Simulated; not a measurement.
Reaction (atomization): `[SH][Zn][SH]` → 2 H• + 2 S• + Zn (atom)

Computed with an electronic-structure code on PBE0-D4/def2-TZVP structures; ΔE is electronic, products minus reactants. CBS: MP2 limit from def2 TZ/QZ plus the TZ coupled-cluster correction, frozen cores. This one scheme is used for every species, atoms too. Functionals use def2-TZVPP. Open shells (•) are unrestricted, without spin–orbit coupling. Spin–orbit coupling would lower the free atoms: a little for S. Scalar relativity is left out up to krypton. Each species was taken in one conformer, which may not be the lowest.

`[SH][Zn][SH]`:

Cartesian coordinates in Å:
```
S 0.243 -1.680 1.392
Zn -0.279 -0.206 -0.100
S -0.835 1.244 -1.605
H 0.437 -0.746 2.340
H 0.434 1.388 -2.027
```

CCSD(T)/CBS gives +1224.4 kJ/mol.

Problem. Another level gave +1163.8 kJ/mol. Which?
A. BHLYP-D4/def2-TZVPP
B. PBE-D4/def2-TZVPP
C. LC-ωPBE/def2-TZVPP
D. r2SCAN-D4/def2-TZVPP

Solution. A. BHLYP-D4 1163.8, r2SCAN-D4 1242.1, PBE-D4 1229.4, LC-ωPBE 1217.4 kJ/mol.

Largest T1 diagnostic among the species: 0.017.

From PBE to PBE0 (25 % exact exchange), in def2-TZVPP and without D4, ΔE moves by −10.3 kJ/mol: exact exchange takes away binding that semilocal exchange gives to molecules. The D4 term adds +16.1 kJ/mol with B3LYP and +8.4 kJ/mol with PBE0; it sums over pairs of atoms, weighted by their polarisabilities, and B3LYP, whose exchange is more repulsive, gets the larger term. Leaving LDA and LC-ωPBE aside and taking each functional with its dispersion term where it has one, the values spread over 78.3 kJ/mol, from BHLYP-D4 to r2SCAN-D4. LDA lies +198.8 kJ/mol from PBE without D4, its usual overbinding.

B3LYP here is the variant with VWN-RPA as its local correlation; programs differ in this.

For atomizations the MP2-based limit and the directly extrapolated one differ by several kJ/mol either way, and by 10 to 25 for some Ge, Se and Sn compounds, so smaller differences from it don't rank the levels.

Wall-clock times of runs on species here (5 atoms): LC-wPBE/def2-TZVPP single point, 4.9 s; PBE0-D4/def2-TZVPP single point, 5 s; PBE-D4/def2-TZVPP single point, 7.5 s; BHLYP-D4/def2-TZVPP single point, 8.6 s; PBE0-D4/def2-TZVP relaxation, 37 s; PBE0-D4/def2-TZVP vibrational analysis, 2.1 min. They ran on 2 threads (processor not recorded). The program was a development build.
